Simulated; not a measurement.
Consider the formal exchange of groups at a C–Si bond: `BOC(C)[SiH3]` + CH₄ → `BOC(C)C` + SiH₄.

Isolated molecules relaxed with PBE0-D4/def2-TZVP; ΔE leaves out vibrations. CCSD(T)/CBS is the MP2 limit (def2-TZVPP, def2-QZVPP) plus CCSD(T) − MP2 in def2-TZVPP, frozen cores. This one scheme is used for every species. DFT in def2-TZVPP. B3LYP here is the variant with VWN-RPA as its local correlation; programs differ in this. Each species was taken in one conformer, which may not be the lowest.

```json
{"level": "r2SCAN", "ΔE (kcal/mol)": "2.7"}
{"level": "PBE0", "ΔE (kcal/mol)": "2.2"}
{"level": "B3LYP", "ΔE (kcal/mol)": "2.3"}
{"level": "SCS-MP2/def2-QZVPP", "ΔE (kcal/mol)": "1.9"}
```

Problem. What does CCSD(T)/CBS give? (Best estimate.)

Solution. Computed: +2.3 kcal/mol. The listed levels differ from it by 0.4, -0.1, 0.0, -0.4 kcal/mol.

Largest T1 diagnostic among the species: 0.013.

From PBE to PBE0 (25 % exact exchange), in def2-TZVPP and without D4, ΔE moves by −0.7 kcal/mol. In def2-TZVPP, CCSD(T) changes the Hartree–Fock value by +1.8 kcal/mol (the triples alone add +0.3 kcal/mol) and MP2 changes it by +2.2 kcal/mol. The D4 term adds +0.9 kcal/mol with B3LYP and +0.5 kcal/mol with PBE0; it sums over pairs of atoms, weighted by their polarisabilities, and B3LYP, whose exchange is more repulsive, gets the larger term.

CCSD(T)/CBS has its own doubt, a few kJ/mol and more with outer-core shells, so smaller differences from it don't rank the levels.

Wall times of runs on species here (5 to 14 atoms): PBE0-D4/def2-TZVPP single point (4 runs), 0.25 to 2.9 s each; PBE0-D4/def2-TZVP vibrational analysis (3 runs), 1.7 s to 2.8 min each; PBE0-D4/def2-TZVP relaxation (4 runs), 0.85 to 44 s each; CCSD(T)/def2-TZVPP single point (4 runs), 0.55 s to 3.6 min each. They ran on 2 to 4 threads of Arm Neoverse V2 (where recorded). Some hosts were shared, and the program was a development build.
